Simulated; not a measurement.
Reactions of `[CH3][AlH][O]CS`.

Calculated with an electronic-structure code (gas phase, PBE0-D4/def2-TZVP geometries, no zero-point term in ΔE). CCSD(T)/CBS is the MP2 limit (def2-TZVPP, def2-QZVPP) plus CCSD(T) − MP2 in def2-TZVPP, frozen cores. This one scheme is used for every species. Functionals use def2-TZVPP. B3LYP here is the variant with VWN-RPA as its local correlation; programs differ in this. Triplets are unrestricted, without spin–orbit coupling. Elements past krypton have def2 core potentials. For Ge, I outer-core shells are correlated without core-valence functions, which leaves a few kJ/mol of doubt a bond. Scalar relativity is left out up to krypton. Each species was taken in one conformer, which may not be the lowest. Close contacts that the SMILES don't draw, and that count in the energies: S···Al 2.56 Å in `[CH3][AlH][O]CS`; S···Al 2.54 Å in `[AlH2][O]CS`.

```tsv
reaction	CCSD(T)/CBS(def2) (kcal/mol)
`[CH3][AlH][O]CS` → `[AlH2][CH2]OCS`	61.8
`[CH3][AlH][O]CS` + `CBN` → `CB[NH][AlH][CH3]` + `OCS`	?
`[CH3][AlH][O]CS` + `O[SiH2]S` → `SCO[SiH2]S` + `[CH3][AlH][OH]`	3.3
`[CH3][AlH][O]CS` + HI → `[CH3][AlH][I]` + `OCS`	?
`[CH3][AlH][O]CS` + `FCS` → `[CH3][AlH][S]CF` + `OCS`	11.7
`[CH3][AlH][O]CS` → `C[CH2][Al]([OH])[SH]`	?
`[CH3][AlH][O]CS` + `[OH][GeH2][F]` → `[CH3][GeH]([OH])[F]` + `[AlH2][O]CS`	-1.1
`[CH3][AlH][O]CS` → `[CH2]` (triplet) + `[AlH2][O]CS`	114.9
`[CH3][AlH][O]CS` + `NC[SiH3]` → `[CH3][AlH][NH]C[SiH3]` + `OCS`	16.0
`[CH3][AlH][O]CS` + `O[SiH2][SiH3]` → `[CH3][AlH][O][SiH2][SiH3]` + `OCS`	-0.7
```

(1) Fill in the missing values. (An estimate is asked.)

Largest T1 diagnostic: 0.012, for `O[SiH2][SiH3]`.

Results:

(1) The calculation gave: `[CH3][AlH][O]CS` + `CBN` → `CB[NH][AlH][CH3]` + `OCS`: +20.4 kcal/mol; `[CH3][AlH][O]CS` + HI → `[CH3][AlH][I]` + `OCS`: +0.2 kcal/mol; `[CH3][AlH][O]CS` → `C[CH2][Al]([OH])[SH]`: -44.3 kcal/mol.

Wall-clock times of runs on species here (2 to 15 atoms): PBE0-D4/def2-TZVPP single point (21 runs), 0.35 to 7.5 s each on 2 to 4 threads, plus one NVIDIA H100 GPU for one of the runs; PBE0-D4/def2-TZVP vibrational analysis (17 runs), 1.9 s to 3.9 min each on 2 to 4 threads, plus one NVIDIA H100 GPU for one of the runs. They ran on various AMD EPYC, Arm Neoverse and Intel Xeon processors (where recorded). Some hosts and some GPUs were shared with other jobs. The program was a development build.
